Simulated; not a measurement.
Program: an electronic-structure code. Geometries: PBE0-D4/def2-TZVP. ΔE: electronic, gas phase. CBS: MP2 limit from def2 TZ/QZ plus the TZ coupled-cluster correction, frozen cores. Functionals use def2-TZVPP. B3LYP here is the variant with VWN-RPA as its local correlation; programs differ in this. For Ge, Se outer-core shells are correlated without core-valence functions, which leaves a few kJ/mol of doubt a bond. Scalar relativity is left out up to krypton. One conformer a species, not always the lowest.

`[F][Al]([Cl])[GeH3]` + `C[Se][SiH2]O` → `C[Se][Al]([F])[Cl]` + `O[SiH2][GeH3]`  (redistribution)

```
             level  ΔE (kcal/mol)  difference from CCSD(T)/CBS
            PBE-D4           -5.0                          0.9
         r2SCAN-D4           -6.0                         -0.1
           PBE0-D4           -5.5                          0.4
          B3LYP-D4           -5.9                          0.0
           ωB97M-V           -5.5                          0.4
              PBE0           -5.4                          0.5
             B3LYP           -5.6                          0.3
    MP2/def2-TZVPP           -6.2                         -0.3
SCS-MP2/def2-TZVPP           -6.2                         -0.3
   CCSD/def2-TZVPP           -6.2                         -0.3
CCSD(T)/def2-TZVPP           -6.1                         -0.2
     HF/def2-QZVPP           -6.7                         -0.8
    MP2/def2-QZVPP           -6.0                         -0.1
SCS-MP2/def2-QZVPP           -6.2                         -0.3
     MP2/CBS(def2)           -6.0                         -0.1
    CCSD/CBS(def2)           -6.0                         -0.1
       CCSD(T)/CBS           -5.9                            0
```

Largest T1 diagnostic among the species: 0.012.

CCSD(T)/CBS has its own doubt, a few kJ/mol and more with outer-core shells, so smaller differences from it don't rank the levels.

Wall times of runs on species here (7 to 10 atoms): PBE-D4/def2-TZVPP single point (4 runs), 2 to 4.6 s each on 2 to 4 threads; B3LYP-D4/def2-TZVPP single point (4 runs), 3.7 to 11 s each on 2 to 4 threads; MP2/def2-QZVPP single point (4 runs), 17 to 38 s each on 2 to 4 threads; PBE0-D4/def2-TZVP vibrational analysis (3 runs), 61 s to 3.3 min each on 2 to 4 threads, plus one NVIDIA H100 GPU for one of the runs. They ran on AMD EPYC 7R13 or Arm Neoverse V2 (where recorded). Some hosts and some GPUs were shared with other jobs. The program was a development build.
